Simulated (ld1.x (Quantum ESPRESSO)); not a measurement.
# Logarithmic derivatives: vanadium (V), PAW

| Property | Result |
| --- | --- |
| Element | vanadium (V) |
| Generator | ld1.x (Quantum ESPRESSO) 7.5 |
| Type | PAW |
| Functional | LDA (PZ) |
| Relativity | scalar-relativistic |
| Frozen core | [Ne] |
| Valence charge | 13 |
| Reference configuration | 3s2 3p6 3d3 4s0 4p0 (charge +2) |
| Partial waves | 3s (bound): rcut 1.70, rcutus 1.90 bohr; 4s (bound, empty): rcut 1.70, rcutus 1.90 bohr; 3p (bound): rcut 1.35, rcutus 1.40 bohr; 4p (bound, empty): rcut 1.35, rcutus 1.40 bohr; 3d (bound): rcut 1.55, rcutus 1.85 bohr; 3d channel at 0.05 Ry: rcut 1.55, rcutus 1.85 bohr |
| Local potential | all-electron potential smoothed inside 1.80 bohr (lloc = -1) |
| Core correction | a·sin(br)/r model core inside 1.00 bohr |
| Augmentation charge | BESSEL, radius 1.15 bohr |

The phase is arctan(r·u′/u) with u = r·R(r), unwrapped; energies in Ry, scanned from -8 to 5 Ry. A pole is an energy at which the radial function vanishes at the test radius. The pseudo phase is shifted by a multiple of π to meet the all-electron one at the reference energy, and phase errors are pseudo minus all-electron; the curves can meet again beyond the range given. Levels narrower than the energy grid can be missing from the lists of poles.

```
channel  radius (bohr)  reference energy (Ry)  poles, all-electron       poles, pseudo  unbroken range about the reference energy with phases within 0.05 rad  phase error 1 Ry above the reference energy (rad)
      s           2.06                  -1.31          -6.20, 4.35  -6.20, -2.31, 3.61                                                           -2.0 to -0.6                                             -0.079
      p           2.06                  -0.95                -4.20               -4.20                                                        the whole range                                             -0.000
      d           2.06                  -1.59                -1.01               -1.01                                                        the whole range                                             +0.000
```

The ghost test of this file was not conclusive. Its overlap operator is not positive definite in a basis up to 400 Ry (lowest eigenvalue s -1.10), so the file is unfit for use: the generalised eigenproblem breaks down once the basis is large enough, and its test numbers describe a broken file.

Phases in the p channel:

| E (Ry) | all-electron | pseudo |
| --- | --- | --- |
| -8.00 | 1.360 | 1.360 |
| -7.52 | 1.348 | 1.348 |
| -7.04 | 1.334 | 1.334 |
| -6.56 | 1.314 | 1.314 |
| -6.08 | 1.286 | 1.286 |
| -5.60 | 1.236 | 1.236 |
| -5.12 | 1.108 | 1.108 |
| -4.64 | -0.262 | -0.262 |
| -4.16 | -1.592 | -1.592 |
| -3.68 | -1.726 | -1.726 |
| -3.20 | -1.788 | -1.788 |
| -2.72 | -1.837 | -1.837 |
| -2.24 | -1.886 | -1.886 |
| -1.76 | -1.946 | -1.946 |
| -1.28 | -2.025 | -2.025 |
| -0.80 | -2.144 | -2.144 |
| -0.32 | -2.343 | -2.343 |
| 0.16 | -2.707 | -2.708 |
| 0.64 | -3.302 | -3.302 |
| 1.12 | -3.860 | -3.860 |
| 1.60 | -4.183 | -4.183 |
| 2.08 | -4.360 | -4.360 |
| 2.56 | -4.467 | -4.467 |
| 3.04 | -4.538 | -4.538 |
| 3.52 | -4.590 | -4.590 |
| 4.00 | -4.629 | -4.629 |
| 4.48 | -4.661 | -4.661 |
| 4.96 | -4.688 | -4.688 |

Run time: the calculation behind this took 1.9 s (wall time) on one thread (processor not recorded).
